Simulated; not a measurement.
Values are calculated unless marked as measured or tabulated.
Species: N+. Configuration: [He] 2s2 2p2.

Code: a radial shooting solver on a logarithmic mesh with Libxc functionals. Model: Dirac Kohn-Sham, SOGGA, spin-unpolarised, spherical densities, finite nucleus; open shells fill j = l - 1/2 first; Fermi nuclear charge, rms radius 2.5582 fm.

Energy parts (eV):
total: -1461.417
kinetic: 1459.300
electron-nucleus: -3364.005
Hartree: 604.516
exchange-correlation: -161.228

Orbitals (lengths in bohr, moments of r in powers of bohr):
orbital,occ.,eigenvalue (eV),<r>,<r^2>,<r^4>,small-component weight
1s1/2,2,-399.7735,0.2301,0.07164,0.01351,5.84e-04
2s1/2,2,-32.2030,1.247,1.862,6.476,7.02e-05
2p1/2,2,-20.4893,1.277,2.066,9.579,5.87e-05
2p3/2,0,-20.4656,1.279,2.069,9.608,5.87e-05

The highest occupied level is 2p1/2 at -20.489 eV. The density falls to 0.001 e/bohr^3 at r = 3.02 bohr. The electron density at the nucleus is 211.4 e/bohr^3.

Cost: the run behind this took 0.06 s (wall time) on one thread (processor not recorded).
